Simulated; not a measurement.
Gas-phase electronic energies from the program, PBE0-D4/def2-TZVP geometries. CBS: MP2 limit from def2 TZ/QZ plus the TZ coupled-cluster correction, frozen cores. This one scheme is used for every species. Functionals use def2-TZVPP. B3LYP here is the variant with VWN-RPA as its local correlation; programs differ in this. For Se outer-core shells are correlated without core-valence functions, which leaves a few kJ/mol of doubt a bond. Scalar relativity is left out up to krypton. One conformer a species, not always the lowest.

Consider the formal exchange of groups at the Se–C bond: `C[Se]C=N` + `FBF` → `C[Se]B(F)F` + `C=N`.

```json
{"level": "ωB97M-V", "ΔE (kcal/mol)": "-17.2"}
{"level": "revPBE", "ΔE (kcal/mol)": "-15.3"}
{"level": "B3LYP", "ΔE (kcal/mol)": "-15.9"}
{"level": "BHLYP", "ΔE (kcal/mol)": "-17.2"}
```

Task: What does CCSD(T)/CBS give? (Estimate.)

Result: The calculation gave: -17.3 kcal/mol. The listed levels differ from it by 0.1, 2.0, 1.4, 0.1 kcal/mol.

Task: What do rigid-rotor, harmonic-oscillator terms from PBE0-D4/def2-TZVP frequencies (298.15 K, 1 bar) make of the CCSD(T)/CBS value? (An estimate is asked.)

Result: The calculation gave: ΔZPE = +0.9 kcal/mol, ΔH = -16.1 kcal/mol, ΔS = 3 J/(mol·K), ΔG = -16.3 kcal/mol.

Largest T1 diagnostic among the species: 0.013.

From BLYP to BHLYP (50 % exact exchange), in def2-TZVPP and without D4, ΔE moves by −2.6 kcal/mol. In def2-TZVPP, CCSD(T) changes the Hartree–Fock value by +1.1 kcal/mol (the triples alone add +0.5 kcal/mol) and MP2 changes it by +2.2 kcal/mol. Leaving LDA and LC-ωPBE aside and taking each functional with its dispersion term where it has one, the values, not all of them listed here, spread over 2.9 kcal/mol, from B97M-V to BLYP-D4.

CCSD(T)/CBS has its own doubt, a few kJ/mol and more with outer-core shells, so smaller differences from it don't rank the levels.

Wall-clock times of runs on species here (4 to 9 atoms): BLYP-D4/def2-TZVPP single point (4 runs), 0.55 to 1.6 s each; PBE0-D4/def2-TZVPP single point (4 runs), 0.6 to 2.3 s each; B97M-V/def2-TZVPP single point (4 runs), 2.4 to 7.5 s each; wB97M-V/def2-TZVPP single point (4 runs), 2.9 to 9 s each; CCSD(T)/def2-TZVPP single point (4 runs), 2.5 s to 2.2 min each; PBE0-D4/def2-TZVP vibrational analysis (4 runs), 11 s to 1.8 min each. They ran on 2 to 4 threads of Arm Neoverse V1 or Arm Neoverse V2 (where recorded). Some hosts were shared, so the times are rough. The program was a development build.
